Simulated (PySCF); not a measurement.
Compounds:

A. SMILES O=C(N[SiH3])[SiH2]N([SiH3])[SiH3]
B. `C=C/C=C\OC(F)F`
C. `C=C[SiH2]NC(C)=O`

Spectrum 1. 1H NMR (400 MHz, computed): δ 7.23 (dtd, J = 18.2, 11.6, 1.3 Hz, 1H), 6.50 (t, J = 79.7 Hz, 1H), 6.13 (dq, J = 7.4, 1.4 Hz, 1H), 5.64 (ddd, J = 11.3, 7.4, 1.0 Hz, 1H), 5.50 (dd, J = 18.2, 1.2 Hz, 1H), 5.49 (ddd, J = 11.9, 1.8, 1.0 Hz, 1H). 13C{1H} NMR (computed): δ 145.6 (CH, t, J = 1.7 Hz), 137.4 (CH), 125.7 (CH, t, J = 317.9 Hz), 124.2 (CH2), 120.8 (CH).

Spectrum 2. 1H NMR (400 MHz, computed): δ 6.47 (m, 1H), 6.45 (m, 1H), 5.98 (m, 1H), 5.09 (d, 2H), 4.46 (br s, 1H), 2.06 (s, 3H). 13C{1H} NMR (computed): δ 177.9 (C), 141.8 (CH), 139.1 (CH2), 24.3 (CH3).

Spectrum 3. 1H NMR (400 MHz, computed): δ 5.45 (br s, 1H), 5.04 (s, 2H), 4.92 (s, 6H), 4.56 (s, 3H). 13C{1H} NMR (computed): δ 198.6 (C).

- GFN2-xTB geometry
- NMR shieldings at PBE0/pcSseg-1/GIAO
- J couplings at B3LYP/pcJ-1 (spin–dipole term left out of most H,H and C,H couplings)
- code: PySCF
- gas phase, single conformer, rapidly exchanging positions averaged, non-relativistic Hamiltonian

δ = σ(ref) − σ, references computed at the same level: 1H (σref 31.72), 13C (σref 186.93) vs TMS. Multiplet labels drop J under 1 Hz and among equivalent protons, and merge close values. Unscaled 3J(H,H) run several per cent high. Where no couplings were computed, multiplicities follow the n + 1 count of equivalent neighbours, and m marks all less simple cases (inequivalent or close neighbours, rings, F or P nearby). One-bond C–F couplings are unscaled and too large by tens of Hz. Acid and N–H amide carbonyl carbons lie up to 10 ppm further downfield in solution (hydrogen bonding). Shifts are as computed. Against solution values, carbons near 30 ppm lie about +3 ppm off and those near 130 ppm about +5 ppm. Of 1211 compounds with measured shifts, 218 miss one by over three times the rms of a fit or turn the order of signals round; such compounds aren't used in these exercises. OH and NH positions are gas-phase values without hydrogen bonding to other molecules.

Which spectrum belongs to which compound?

Answers

1–B, 2–C, 3–A.

- Spectrum 1 (B): 5 13C signals; δC 145.6 is an alkene carbon bearing oxygen; δC 137.4 is an alkene CH.
- Spectrum 2 (C): 4 13C signals; δC 177.9 is an amide carbonyl carbon; δC 141.8 is an alkene CH.
- Spectrum 3 (A): a single 13C signal, at 198.6 ppm (carbonyl carbon); δH 5.45 is the hydrogen on an amide-type nitrogen; δH 5.04 is the hydrogen on a silicon bonded to C, N.

Wall time of the runs: PBE0/pcSseg-1 NMR shielding (3 runs, 14 to 20 atoms), 17 to 69 s each; B3LYP/pcJ-1 indirect spin-spin coupling (14 atoms), 83 s. They ran on one thread of Arm Neoverse N1 or Arm Neoverse V1 (where recorded). This isn't a like-for-like benchmark. Some hosts were shared with other jobs.
